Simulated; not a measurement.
The gradient vanishes at this geometry of [Mo(O)3]+.

```xyz
4

Mo    -0.2898     0.1869     0.3804
O     -0.9619    -1.2104    -0.2314
O      0.0252     1.2355    -1.0947
O      1.2266    -0.2121     0.9456
```
Charge +1, spin multiplicity 2.

**Question.** Minimum or saddle, according to B3LYP (VWN5)-D3(BJ)/def2-TZVP with def2 ECPs, unrestricted?

**Answer.** Minimum. Vibrational wavenumbers (cm⁻¹): 206, 234, 363, 664, 951, 1052. The finite-difference Hessian keeps the D3 coordination weights fixed. At this point <S²> = 0.77.  Spin–orbit coupling is left out, which matters for heavy atoms. The multiplicity was held at 2; other spin states were not compared, and one may lie lower.
